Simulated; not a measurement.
Gas-phase electronic energies from the program, PBE0-D4/def2-TZVP geometries. CCSD(T)/CBS is the MP2 limit (def2-TZVPP, def2-QZVPP) plus CCSD(T) − MP2 in def2-TZVPP, frozen cores. This one scheme is used for every species. DFT in def2-TZVPP. B3LYP here is the variant with VWN-RPA as its local correlation; programs differ in this. One conformer a species, not always the lowest. Close contacts that the SMILES don't draw, and that count in the energies: O···B 1.68 Å in `BC(N)=O`; N···B 1.76 Å in `B/C=[N]\[AlH][SiH3]`.

Consider the formal exchange of groups at a B–C bond: `BC(N)=O` + `C=[N][AlH][SiH3]` → `B/C=[N]\[AlH][SiH3]` + `NC=O`.

(1) Is it downhill or uphill in electronic energy at CCSD(T)/CBS, and by how much? (Estimate.)

(2) What do these levels give: r2SCAN-D4, B3LYP-D4, PBE, r2SCAN, B3LYP, SCS-MP2/def2-TZVPP, CCSD/def2-TZVPP, HF/def2-QZVPP, MP2/def2-QZVPP, SCS-MP2/def2-QZVPP, MP2/CBS(def2), CCSD/CBS(def2)? (An estimate is asked.)

Largest T1 diagnostic among the species: 0.016.

## Answers

(1) The calculation gave: Downhill: ΔE = -22.9 kJ/mol.

(2) The program gave: r2SCAN-D4 -22.5, B3LYP-D4 -9.9, PBE -20.2, r2SCAN -21.7, B3LYP -4.4, SCS-MP2/def2-TZVPP -20.5, CCSD/def2-TZVPP -14.9, HF/def2-QZVPP 8.3, MP2/def2-QZVPP -30.0, SCS-MP2/def2-QZVPP -22.2, MP2/CBS(def2) -30.7, CCSD/CBS(def2) -17.5 kJ/mol.

The D4 term adds −5.5 kJ/mol with B3LYP and −2.9 kJ/mol with PBE0; it sums over pairs of atoms, weighted by their polarisabilities, and B3LYP, whose exchange is more repulsive, gets the larger term. In def2-TZVPP, CCSD(T) changes the Hartree–Fock value by −29.6 kJ/mol (the triples alone add −5.3 kJ/mol) and MP2 changes it by −37.4 kJ/mol.

Wall times of runs on species here (6 to 12 atoms): PBE0-D4/def2-TZVPP single point (4 runs), 0.3 to 3.5 s each; B3LYP-D4/def2-TZVPP single point (4 runs), 0.4 to 6 s each; PBE0-D4/def2-TZVP relaxation (4 runs), 1.9 s to 3.9 min each; PBE0-D4/def2-TZVP vibrational analysis (3 runs), 7 s to 2.1 min each. They ran on 2 to 4 threads of various AMD EPYC, Arm Neoverse and Intel Xeon processors. The hosts were shared with other jobs. The program was a development build.
